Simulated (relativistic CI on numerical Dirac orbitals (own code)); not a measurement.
Radial parameters of Fm II

Computed by Dirac-Coulomb-Breit CI, KLI orbitals optimised for each configuration, model QED, valence Slater integrals scaled by 0.85, P86 correlation energy added to each configuration (own radial code, finite nucleus).

Slater integrals F^k, G^k are unscaled and averaged over j, outside the closed core [Rn]; ζ comes from projecting the Hamiltonian with its Breit term on Σ l·s of the shell.

- 5f12.7s: F^2(5f,5f) = 87957, F^4(5f,5f) = 57089, F^6(5f,5f) = 41809, ζ(5f) = 4183, G^3(5f,7s) = 3647.5 cm⁻¹; <r>(5f) = 1.122, <r^2>(5f) = 1.572, <r>(7s) = 3.597, <r^2>(7s) = 14.59 (bohr units).
- 5f13: ζ(5f) = 3974.6 cm⁻¹; <r>(5f) = 1.177, <r^2>(5f) = 1.778 (bohr units).
- 5f12.7p: F^2(5f,5f) = 88374, F^4(5f,5f) = 57382, F^6(5f,5f) = 42029, ζ(5f) = 4167.5, F^2(5f,7p) = 6883.7, G^2(5f,7p) = 1716, G^4(5f,7p) = 1504.5, ζ(7p) = 4446.7 cm⁻¹; <r>(5f) = 1.117, <r^2>(5f) = 1.546, <r>(7p) = 5.007, <r^2>(7p) = 28.21 (bohr units).

In this model ζ of a weakly bound d, f or g electron outside closed shells comes out too small, for d by up to a factor of two or three and at times with the wrong sign; that of an outer p electron is too small as well.

Correlation outside the listed configurations is missing or only estimated: errors of thousands of cm⁻¹ between configurations and terms are usual at this charge. Rates and lifetimes follow the computed energies and can be off by large factors. The fine structure of a lone outer electron comes out too small, for d and f at times inverted, and misplaced configurations move strength between like terms.

Averages of the first 10 configurations, taken without configuration mixing, which lowers the lowest level and can move excited configurations by several eV; other configurations of the list can lie among them:

| Configuration | Parity | States | Average energy above the lowest level (eV) |
| --- | --- | --- | --- |
| 5f12.7s | even | 182 | 2.4 |
| 5f13 | odd | 14 | 4.5 |
| 5f12.7p | odd | 546 | 6.4 |
| 5f11.7s2 | odd | 364 | 5.5 |
| 5f12.6d | even | 910 | 5.5 |
| 5f12.7d | even | 910 | 10.0 |
| 5f11.7s.6d | odd | 7280 | 7.4 |
| 5f12.8s | even | 182 | 8.9 |
| 5f11.7s.7p | even | 4368 | 9.5 |
| 5f12.8p | odd | 546 | 10.3 |

The run behind this needed 3.7 s of wall time on one thread (processor not recorded).
